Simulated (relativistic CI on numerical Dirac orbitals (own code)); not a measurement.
One change at a time: Mc XCII

Base calculation: Dirac-Coulomb-Breit CI, KLI orbitals optimised for each configuration, model QED (radiative potential, 1s self-energy scaled to tabulated hydrogen-like ionisation energies up to Z = 110 and extrapolated), unscaled Slater integrals.

CI space (outside the closed core [Ne]): 3s2 3p6 3d6, 3s2 3p5 3d7, 3s2 3p4 3d8, 3s 3p6 3d7, 3p6 3d8, 3s2 3p6 3d5 4s, 3s 3p5 3d8, 3s2 3p6 3d5 4p, 3s2 3p6 3d5 4d, 3s2 3p4 3d7 4s, 3s2 3p5 3d6 4s, 3s2 3p6 3d5 4f, 3s2 3p6 3d4 4s2, 3s2 3p6 3d5 5s, 3s2 3p5 3d5 4s2, 3s 3p6 3d6 4s. Levels of other configurations are missing.

The lowest level and the first level of each name with at least 55 % of one term (blank where a level has no safe partner in the second run):

```csv
Level,Base (eV),Shift (eV)
3s2 3p6 3d6 3F_4,0.00,0.00
3s2 3p6 3d6 3P_0,55.97,-0.01
3s2 3p6 3d6 3H_6,552.42,+0.01
3s2 3p6 3d6 3G_5,554.91,+0.01
3s2 3p6 3d6 3F_3,603.62,0.00
3s2 3p6 3d6 3P_1,605.43,0.00
3s2 3p6 3d6 5D_2,1099.60,+0.01
3s2 3p6 3d6 5D_0,1104.09,+0.01
3s2 3p6 3d6 3H_5,1110.54,+0.01
3s2 3p6 3d6 1I_6,1112.53,+0.01
3s2 3p5 3d7 3P°_0,1156.91,-1.22
3s2 3p5 3d7 3F°_4,1185.31,-1.22
3s2 3p6 3d6 1S_0,1231.45,-0.01
3s2 3p5 3d7 5G°_5,1690.35,-1.22
```

At this charge energies of transitions that change n are usually good to better than 1 %, and those within a shell (Δn = 0) to a few per cent.

Q: One thing was changed in a second run, which moved the levels as shown. Which?
A. Breit term removed
B. one mean potential for all configurations
C. configuration mixing switched off
D. valence Slater integrals scaled by 0.9
E. QED terms removed

A: B. One mean potential for all configurations. One potential for all configurations removes the relaxation of the orbitals, which moves whole configurations and changes the integrals a little.

LS names give the leading component of a level, which can be under half, so a name can repeat, a term be missing and a line seem to break the LS rules.

Of two timed runs behind this, the shorter took 0.96 s of wall time and the longer 1.2 s, on one thread (processor not recorded).
